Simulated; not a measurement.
Species: Bk I. Configuration: [Rn] 5f9 7s2 (the NIST ground configuration). Method: scalar-relativistic Kohn-Sham, PBE, spin-polarised, spherical densities, finite nucleus; open shells are filled with parallel spins first (spin-orbit coupling, left out, can overturn this in heavy ions); Fermi nuclear charge, rms radius 5.82 fm (estimated from 0.836 A^(1/3) + 0.57 fm); hard spherical wall at 15 bohr; computed with a radial shooting solver on a logarithmic mesh with Libxc functionals.

Unscreened Slater integrals over Kohn-Sham orbitals (cm^-1). They are taken over the spin-up orbitals. Empty in this configuration: 6d.

F0(7s,7s): 50334
F0(7s,5f): 64305
G3(7s,5f): 3462.4
F0(7s,6p): 62719
G1(7s,6p): 5744.9
F0(7s,6d): 52230
G2(7s,6d): 22416
F0(5f,5f): 164670
F2(5f,5f): 80281
F4(5f,5f): 51974
F6(5f,5f): 38009
F0(5f,6p): 132410
F2(5f,6p): 58368
G2(5f,6p): 39438
G4(5f,6p): 28749
F0(5f,6d): 74671
F2(5f,6d): 19662
F4(5f,6d): 9786.7
G1(5f,6d): 11437
G3(5f,6d): 8044.8
G5(5f,6d): 5915.2
F0(6p,6p): 118070
F2(6p,6p): 64230
F0(6p,6d): 72209
F2(6p,6d): 28098
G1(6p,6d): 27693
G3(6p,6d): 17024
F0(6d,6d): 55729
F2(6d,6d): 26643
F4(6d,6d): 16867

Derived for the open shells (J is the average intra-shell exchange parameter used in DFT+U). 5f: F4/F2 = 0.647, F6/F2 = 0.473, J = (286 F2 + 195 F4 + 250 F6)/6435 = 6620 cm^-1.

Timing: the calculation behind this took 0.36 s of wall time on one thread (processor not recorded).
